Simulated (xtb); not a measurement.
NO (SMILES [N]=O), doublet, geometry from GFN2-xTB; GFN2-xTB in xtb 6.7.1.

A correct input:

xtb was given this input:
```
$ xtb mol.xyz --gfn 2 --chrg 0 --uhf 1 --json

# file mol.xyz
2

N     -0.00000000    -0.00000000    -0.61625478
O      0.00000000     0.00000000     0.53922293
```

It converges to -6.82834 Eh.

Edit:
```diff
 # file mol.xyz
-2
+3
```

Task: What does the program do after this edit?

Result: The first line of the XYZ file counts one atom too many. The program stops before any SCF cycle: `-1- Error: Atom number missmatch in xyz file`.

Edit:
```diff
-$ xtb mol.xyz --gfn 2 --chrg 0 --uhf 1 --json
+$ xtb mol.xyz --gfn 2 --chrg 0 --uhf 1 --iterations 3 --json
```

Task: What does the program do after this edit?

Result: --iterations 3 is too few SCF cycles. The run doesn't converge: `-1- scf: Self consistent charge iterator did not converge`.

Edit:
```diff
-N     -0.00000000    -0.00000000    -0.61625478
+Nn    -0.00000000   -0.00000000   -0.61625478
```

Task: What happens when this is run?

Result: The element symbol of atom 1 was typed as Nn. The program stops before any SCF cycle: `-1- Error: Cannot map symbol to atomic number`.

Edit:
```diff
-$ xtb mol.xyz --gfn 2 --chrg 0 --uhf 1 --json
+$ xtb mol.xyz --gfn 2 --chrg 0 --uhf 1 --alpb benene --json
```

Task: What happens when this is run?

Result: The solvent name is misspelt. The program stops before any SCF cycle: `-1- solv_model_loadInternalParam: solvent: 'benene' is not parametrized`.
